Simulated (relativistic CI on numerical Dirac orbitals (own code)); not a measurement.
Inner-shell lines of Rn LIII

Computed by Dirac-Coulomb-Breit CI, separate exchange-only KLI orbitals for each configuration, a model potential for QED, unscaled Slater integrals (own radial code, finite nucleus).

CI space (outside the closed core [Ne] 3s2 3d10): 3p6 4s2 4p4, 3p5 4s2 4p4 4d, 3p5 4s2 4p4 5s, 3p5 4s2 4p4 5d, 3p6 4s 4p5, 3p5 4s 4p5 5d, 3p5 4s 4p5 5s. Levels of other configurations are missing.

The table holds the strongest lines. The upper levels have an inner-shell vacancy. Auger decay, open to those above the ionisation limit, is not computed, and radiative decays to configurations outside the model are missing too. Absolute energies can be off by a few tenths of a per cent, so close lines can change order. LS names give the leading component, which can be well under half, for lower levels too. Brackets number the levels in order of energy.

| E (eV) | Upper | Lower | A (s⁻¹) | gA (s⁻¹) |
| --- | --- | --- | --- | --- |
| 3382.2 | 3p5 4s2 4p4 4d 3D°_2 [32] | 3p6 4s2 4p4 3P_2 [1] | 4.50e+13 | 2.25e+14 |
| 3386.6 | 3p5 4s2 4p4 4d 3D°_3 [34] | 3p6 4s2 4p4 3P_2 [1] | 1.98e+14 | 1.39e+15 |
| 3390.3 | 3p5 4s2 4p4 4d 1P°_1 [39] | 3p6 4s2 4p4 1S_0 [2] | 1.13e+14 | 3.39e+14 |
| 3390.5 | 3p5 4s2 4p4 4d 3D°_2 [82] | 3p6 4s2 4p4 3P_1 [3] | 1.53e+14 | 7.64e+14 |
| 3391.5 | 3p5 4s2 4p4 4d 1F°_3 [90] | 3p6 4s2 4p4 1D_2 [4] | 1.94e+14 | 1.36e+15 |
| 3392.5 | 3p5 4s2 4p4 4d 1P°_1 [91] | 3p6 4s2 4p4 1D_2 [4] | 1.20e+14 | 3.60e+14 |
| 3394.8 | 3p5 4s2 4p4 4d 3D°_1 [110] | 3p6 4s2 4p4 3P_0 [7] | 2.19e+14 | 6.58e+14 |
| 3395.6 | 3p5 4s2 4p4 4d 3P°_1 [43] | 3p6 4s2 4p4 1S_0 [2] | 9.56e+13 | 2.87e+14 |
| 3395.8 | 3p5 4s2 4p4 4d 3D°_1 [88] | 3p6 4s2 4p4 3P_1 [3] | 1.72e+14 | 5.17e+14 |
| 3396.0 | 3p5 4s2 4p4 4d 1D°_2 [95] | 3p6 4s2 4p4 1D_2 [4] | 1.78e+14 | 8.92e+14 |
| 3396.1 | 3p5 4s2 4p4 4d 3P°_2 [37] | 3p6 4s2 4p4 3P_2 [1] | 1.24e+14 | 6.19e+14 |
| 3402.1 | 3p5 4s2 4p4 4d 1P°_1 [39] | 3p6 4s2 4p4 3P_2 [1] | 7.65e+13 | 2.29e+14 |
| 3991.8 | 3p5 4s2 4p4 4d 3P°_2 [116] | 3p6 4s2 4p4 3P_2 [1] | 8.48e+13 | 4.24e+14 |
| 3993.5 | 3p5 4s2 4p4 4d 3D°_1 [118] | 3p6 4s2 4p4 3P_2 [1] | 7.11e+13 | 2.13e+14 |
| 3994.4 | 3p5 4s2 4p4 4d 3D°_1 [121] | 3p6 4s2 4p4 1S_0 [2] | 8.61e+13 | 2.58e+14 |
| 3994.5 | 3p5 4s2 4p4 4d 3G°_3 [141] | 3p6 4s2 4p4 1D_2 [4] | 9.01e+13 | 6.31e+14 |
| 3994.6 | 3p5 4s2 4p4 4d 3D°_3 [119] | 3p6 4s2 4p4 3P_2 [1] | 9.20e+13 | 6.44e+14 |
| 3997.0 | 3p5 4s2 4p4 4d 3D°_2 [140] | 3p6 4s2 4p4 3P_1 [3] | 5.95e+13 | 2.97e+14 |
| 4008.6 | 3p5 4s2 4p4 4d 3P°_2 [150] | 3p6 4s2 4p4 1D_2 [4] | 5.93e+13 | 2.96e+14 |
| 4500.3 | 3p5 4s2 4p4 5d 3D°_3 [212] | 3p6 4s2 4p4 3P_2 [1] | 7.75e+13 | 5.42e+14 |
| 4501.7 | 3p5 4s2 4p4 5d 3P°_2 [216] | 3p6 4s2 4p4 3P_2 [1] | 8.64e+13 | 4.32e+14 |
| 4502.0 | 3p5 4s 4p5 5d 3S_1 [325] | 3p6 4s 4p5 3P°_2 [5] | 7.72e+13 | 2.32e+14 |
| 4502.5 | 3p5 4s 4p5 5d 3P_2 [327] | 3p6 4s 4p5 3P°_2 [5] | 5.07e+13 | 2.53e+14 |
| 4503.2 | 3p5 4s2 4p4 5d 1P°_1 [225] | 3p6 4s2 4p4 1S_0 [2] | 9.23e+13 | 2.77e+14 |
| 4504.9 | 3p5 4s 4p5 5d 3D_3 [333] | 3p6 4s 4p5 3P°_2 [5] | 3.14e+13 | 2.20e+14 |
| 4506.0 | 3p5 4s2 4p4 5d 1D°_2 [285] | 3p6 4s2 4p4 1D_2 [4] | 5.84e+13 | 2.92e+14 |
| 4506.1 | 3p5 4s2 4p4 5d 3P°_2 [275] | 3p6 4s2 4p4 3P_1 [3] | 4.93e+13 | 2.46e+14 |
| 4513.6 | 3p5 4s 4p5 5d 1D_2 [365] | 3p6 4s 4p5 1P°_1 [6] | 6.11e+13 | 3.05e+14 |
| 4516.0 | 3p5 4s2 4p4 5d 3D°_3 [297] | 3p6 4s2 4p4 1D_2 [4] | 4.71e+13 | 3.30e+14 |
| 4516.7 | 3p5 4s2 4p4 5d 1D°_2 [299] | 3p6 4s2 4p4 1D_2 [4] | 4.57e+13 | 2.28e+14 |
| 4522.1 | 3p5 4s2 4p4 5d 3D°_3 [228] | 3p6 4s2 4p4 3P_2 [1] | 3.03e+13 | 2.12e+14 |
| 5133.3 | 3p5 4s2 4p4 5d 3F°_2 [457] | 3p6 4s2 4p4 1D_2 [4] | 4.28e+13 | 2.14e+14 |
| 5135.3 | 3p5 4s2 4p4 5d 3P°_2 [421] | 3p6 4s2 4p4 3P_2 [1] | 5.04e+13 | 2.52e+14 |
| 5135.5 | 3p5 4s2 4p4 5d 3D°_3 [422] | 3p6 4s2 4p4 3P_2 [1] | 4.21e+13 | 2.94e+14 |
| 5138.6 | 3p5 4s 4p5 5d 3P_2 [490] | 3p6 4s 4p5 3P°_2 [5] | 5.26e+13 | 2.63e+14 |

The calculation behind this took 4.1 s on one thread (processor not recorded).
